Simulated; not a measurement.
Gas-phase electronic energies from the program, PBE0-D4/def2-TZVP geometries. CCSD(T)/CBS adds triple-zeta CCSD(T) − MP2 to the extrapolated MP2 energy (def2 sets, frozen cores). This one scheme is used for every species. Functionals use def2-TZVPP. B3LYP here is the variant with VWN-RPA as its local correlation; programs differ in this. For Ga outer-core shells are correlated without core-valence functions, which leaves a few kJ/mol of doubt a bond. Scalar relativity is left out up to krypton. Each species was taken in one conformer, which may not be the lowest.

Consider the ligand exchange at a Ga–C bond: `C#[C][GaH][Cl]` + `NCN` → `NC[NH][GaH][Cl]` + acetylene.

| level | ΔE (eV) |
| --- | --- |
| PBE0-D4 | -0.15 |
| B3LYP-D4 | -0.20 |
| PBE | -0.15 |
| HF/def2-QZVPP | -0.06 |

Problem. What does CCSD(T)/CBS give? (Estimate.)

Solution. Computed: -0.20 eV. The listed levels differ from it by 0.05, 0.00, 0.05, 0.14 eV.

Largest T1 diagnostic among the species: 0.013.

In def2-TZVPP, CCSD(T) changes the Hartree–Fock value by −0.11 eV (the triples alone add −0.01 eV) and MP2 changes it by −0.12 eV. The D4 term adds −0.05 eV with B3LYP and −0.03 eV with PBE0; it sums over pairs of atoms, weighted by their polarisabilities, and B3LYP, whose exchange is more repulsive, gets the larger term.

CCSD(T)/CBS has its own doubt, a few kJ/mol and more with outer-core shells, so smaller differences from it don't rank the levels.

Wall times of runs on species here (4 to 11 atoms): PBE0-D4/def2-TZVPP single point (4 runs), 0.4 to 3.4 s each; PBE0-D4/def2-TZVP vibrational analysis (3 runs), 6 to 65 s each. They ran on 2 to 4 threads of Arm Neoverse V1 or Arm Neoverse V2 (where recorded). Some hosts were shared, so the times are rough. The program was a development build.
